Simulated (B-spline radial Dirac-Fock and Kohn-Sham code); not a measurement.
These are calculated numbers from a radial atomic solver; the model is relaxed Dirac-Fock hole states (ΔSCF) with Breit and QED corrections and a finite nucleus. Free atoms and ions in their tabulated ground configurations, energies from the vacuum level.

**Question.** Order these levels by binding energy, lowest first.
A. I²⁺ 3s
B. Cf⁶⁺ 4p1/2
C. Np⁷⁺ 4s
D. Pm³⁺ 3s
E. Fm⁺ 4d5/2
F. Tm⁺ 3p3/2

**Answer.** E (1016.1 eV), A (1106.3 eV), C (1613.8 eV), D (1693.0 eV), B (1729.0 eV), F (1891.1 eV).

**Question.** Order these levels by binding energy, lowest first.
A. Li²⁺ 1s
B. Mt⁴⁺ 5f5/2
C. Cm⁺ 6s
D. Ca⁴⁺ 3s
E. W⁵⁺ 5p1/2
F. Ni⁺ 3p1/2

**Answer.** C (72.60 eV), F (88.08 eV), B (105.2 eV), D (108.3 eV), E (115.8 eV), A (122.5 eV).

**Question.** Order these levels by binding energy, lowest first.
A. Se²⁺ 3p3/2
B. In²⁺ 4p1/2
C. Th 5d3/2
D. Te⁴⁺ 4p3/2
E. Pu 5d3/2
F. Au⁵⁺ 5p3/2

**Answer.** C (103.0 eV), B (116.2 eV), E (120.4 eV), F (134.9 eV), D (174.1 eV), A (197.1 eV).
